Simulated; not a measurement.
C₁₂H₁₀N₂O₂Ta⁺, that is TaCp2(NCO)2 with one electron fewer. The state is a triplet with charge 1. Geometry PBE-D4/def2-SVP, that of the neutral doublet; atoms count from 1.

```tsv
atom	x (Å)	y (Å)	z (Å)
Ta1	-0.008	0.007	-0.070
C2	0.123	-1.701	1.606
C3	0.833	-2.179	0.456
C4	-0.140	-2.398	-0.578
C5	-1.419	-2.053	-0.073
C6	-1.271	-1.598	1.271
H7	0.564	-1.513	2.590
H8	1.906	-2.389	0.388
H9	0.075	-2.726	-1.601
H10	-2.353	-2.060	-0.645
H11	-2.080	-1.267	1.934
C12	0.554	1.156	1.953
C13	-0.502	1.898	1.327
C14	0.039	2.465	0.123
C15	1.395	2.069	0.009
C16	1.725	1.239	1.123
H17	0.492	0.669	2.931
H18	-1.515	2.052	1.715
H19	-0.516	3.058	-0.611
H20	2.056	2.298	-0.833
H21	2.702	0.785	1.324
N22	1.079	-0.098	-1.806
C23	1.652	-0.151	-2.872
O24	2.237	-0.209	-3.910
N25	-1.624	0.541	-1.215
C26	-2.544	0.885	-1.924
O27	-3.461	1.221	-2.609
```

In the def2 sets Ta takes a core potential; there is no spin–orbit coupling. Single mean-field runs in def2-TZVP are fitted with def2-universal-jkfit. At PBE0-D4/def2-TZVP a singlet of charge 1 lies 2.23 eV below the triplet at the same geometry.

(1) Estimate the Mulliken populations from the PBE0/def2-TZVP orbitals of the program.

(2) Where does the spin sit?

(3) And the Mayer bond orders between bonded heavy atoms (over 0.3)?

Results:

(1) 
```csv
atom,charge (e),spin (α − β),d electrons
Ta1,0.57,0.74,3.05
C2,-0.14,0.10,–
C3,-0.11,0.01,–
C4,-0.08,0.14,–
C5,-0.09,0.05,–
C6,-0.08,0.03,–
H7,0.18,0.00,–
H8,0.19,0.00,–
H9,0.20,0.00,–
H10,0.19,0.00,–
H11,0.18,0.00,–
C12,-0.13,0.10,–
C13,-0.10,0.01,–
C14,-0.08,0.14,–
C15,-0.09,0.06,–
C16,-0.09,0.03,–
H17,0.18,0.00,–
H18,0.19,0.00,–
H19,0.20,0.00,–
H20,0.19,0.00,–
H21,0.18,0.00,–
N22,-0.36,0.14,–
C23,0.32,0.02,–
O24,-0.19,0.16,–
N25,-0.36,0.14,–
C26,0.32,0.02,–
O27,-0.19,0.16,–
```
Mulliken values and Mayer orders depend strongly on the basis.

(2) Summed by element: Ta 0.74, C 0.69, H -0.02, N 0.27, O 0.31, of 2 unpaired in all. Largest on single atoms: Ta1 0.74, O24 0.16, O27 0.16.

(3) Ta1–C2 0.40 (2.40 Å); Ta1–C3 0.48 (2.40 Å); Ta1–C4 0.35 (2.46 Å); Ta1–C5 0.34 (2.50 Å); Ta1–C6 0.41 (2.44 Å); Ta1–C12 0.40 (2.39 Å); Ta1–C13 0.48 (2.40 Å); Ta1–C14 0.35 (2.47 Å); Ta1–C15 0.34 (2.50 Å); Ta1–C16 0.42 (2.44 Å); Ta1–N22 0.88 (2.05 Å); Ta1–N25 0.88 (2.05 Å); C2–C3 1.18 (1.43 Å); C2–C6 1.15 (1.44 Å); C3–C4 1.22 (1.44 Å); C4–C5 1.22 (1.42 Å); C5–C6 1.31 (1.43 Å); C12–C13 1.17 (1.43 Å); C12–C16 1.15 (1.44 Å); C13–C14 1.22 (1.44 Å); C14–C15 1.22 (1.42 Å); C15–C16 1.30 (1.43 Å); N22–C23 1.93 (1.21 Å); C23–O24 2.07 (1.19 Å); N25–C26 1.93 (1.21 Å); C26–O27 2.07 (1.19 Å).
